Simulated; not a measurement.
Reactions of BFGeH$_{4}$O (`FB[O][GeH3]`).

Program: an electronic-structure code. Geometries: PBE0-D4/def2-TZVP. ΔE: electronic, gas phase. CCSD(T)/CBS is the MP2 limit (def2-TZVPP, def2-QZVPP) plus CCSD(T) − MP2 in def2-TZVPP, frozen cores. This one scheme is used for every species. Functionals use def2-TZVPP. B3LYP here is the variant with VWN-RPA as its local correlation; programs differ in this. For Ge outer-core shells are correlated without core-valence functions, which leaves a few kJ/mol of doubt a bond. Scalar relativity is left out up to krypton. Each species was taken in one conformer, which may not be the lowest.

```
                                                            reaction  MP2/CBS(def2) (kJ/mol)  PBE0-D4 (kJ/mol)  B3LYP-D4 (kJ/mol)  PBE-D4 (kJ/mol)
                            `FB[O][GeH3]` + H₂ → `BF` + `[OH][GeH3]`                     143               139                142              141
            `FB[O][GeH3]` + `C[SiH2]Cl` → `C[SiH](Cl)[GeH3]` + `OBF`                      11                -3                  9               -7
`FB[O][GeH3]` + `[SiH3]N[SiH3]` → `FBN([SiH3])[SiH3]` + `[OH][GeH3]`                      30                31                 35               29
     `FB[O][GeH3]` + `N[SiH2]B(F)F` → `FBB(F)F` + `N[SiH2][O][GeH3]`                      37                50                 43               54
         `FB[O][GeH3]` + `O[SiH](F)S` → `O[SiH](F)[S][GeH3]` + `OBF`                     -31               -34                -25              -33
                         `FB[O][GeH3]` + NH₃ → `[NH2][GeH3]` + `OBF`                      29                26                 31               26
```

Problem. Give the CCSD(T)/CBS values in the same order. (Estimate.)

Solution. The program gave: 140, 9, 32, 40, -26, 29 kJ/mol.

Largest T1 diagnostic: 0.014, for `FBB(F)F`.

Wall times of runs on species here (2 to 12 atoms): PBE-D4/def2-TZVPP single point (16 runs), 0.1 to 3.6 s each; B3LYP-D4/def2-TZVPP single point (16 runs), 0.1 to 7 s each; PBE0-D4/def2-TZVP relaxation (16 runs), 0.15 to 63 s each; PBE0-D4/def2-TZVP vibrational analysis (15 runs), 0.15 s to 2.8 min each. They ran on 2 to 4 threads of various AMD EPYC, Arm Neoverse and Intel Xeon processors (where recorded). Some hosts were shared, so the times are rough. The program was a development build.
